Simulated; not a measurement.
Results at the PBE0-D4/def2-TZVP geometry: size of the dipole moment (B3LYP/def2-TZVPP) 2.78 D; ideal-gas entropy at 298 K and 1 bar (rigid rotor, harmonic PBE0-D4/def2-TZVP) 321 J/(mol·K); HOMO energy (B3LYP/def2-TZVPP) -7.34 eV.

Each molecule was computed in one conformer, which needn't be the lowest.

Question: Which molecule gave them?
A. `NB1OC1F`
B. `ClB1O[SiH2]1`
C. `[OH][SbH][Br]`
D. `C[SiH2][AlH][OH]`

Answer: C. The others give `ClB1O[SiH2]1`: 1.74, 297, -7.18; `C[SiH2][AlH][OH]`: 0.88, 365, -7.10; `NB1OC1F`: 3.43, 296, -7.65.

B3LYP here is the variant with VWN-RPA as its local correlation; programs differ in this.

Wall-clock times of runs on species here: PBE0-D4/def2-TZVP vibrational analysis (4 runs), 57 s to 2.4 min each. They ran on 2 threads of Arm Neoverse V2 or Intel Xeon Platinum 8488C. Shared hosts; development build.
